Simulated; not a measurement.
Reactions of C₅H₆S (`Cc1cccs1`).

Isolated molecules relaxed with PBE0-D4/def2-TZVP; ΔE leaves out vibrations. CCSD(T)/CBS is the MP2 limit (def2-TZVPP, def2-QZVPP) plus CCSD(T) − MP2 in def2-TZVPP, frozen cores. This one scheme is used for every species, atoms too. DFT in def2-TZVPP. B3LYP here is the variant with VWN-RPA as its local correlation; programs differ in this. No spin–orbit coupling; open shells (•) take unrestricted orbitals. Spin–orbit coupling would lower the free atoms: a little for C, S. Each species was taken in one conformer, which may not be the lowest.

```
                                             reaction  HF/CBS(def2) (kcal/mol)  ωB97X-V (kcal/mol)  B3LYP-D4 (kcal/mol)  B2PLYP (kcal/mol)  CCSD(T)/CBS(def2) (kcal/mol)
                        `Cc1cccs1` → 5 C• + 6 H• + S•                    923.0              1261.7               1260.7             1249.6                        1257.6
          `Cc1cccs1` + `CCCCO` → `CCCCCO` + `c1ccsc1`                      3.4                 2.7                  3.3                3.2                           2.7
                 `Cc1cccs1` + HCl → `Clc1cccs1` + CH₄                      9.7                 7.7                  6.9                7.2                           8.4
                  `Cc1cccs1` + H–F → `Fc1cccs1` + CH₄                     11.7                12.3                 12.5               13.3                          16.9
`Cc1cccs1` + `FCS[SiH3]` → `CC(F)S[SiH3]` + `c1ccsc1`                     -0.6                -1.5                 -1.0               -1.0                          -1.7
           `Cc1cccs1` → `[CH2]` (triplet) + `c1ccsc1`                     71.0               108.9                104.9              104.0                         106.4
```

Largest T1 diagnostic: 0.013, for `Fc1cccs1`.

Wall-clock times of runs on species here (2 to 15 atoms): CCSD(T)/def2-QZVPP single point (4 runs), 0.75 to 5.5 s each on 2 threads; PBE0-D4/def2-TZVP vibrational analysis (10 runs), 1.2 s to 3.7 min each on 2 to 4 threads, plus one NVIDIA H100 GPU for one of the runs. They ran on various AMD EPYC and Arm Neoverse processors (where recorded). Some hosts and some GPUs were shared, so the times are rough. The program was a development build.
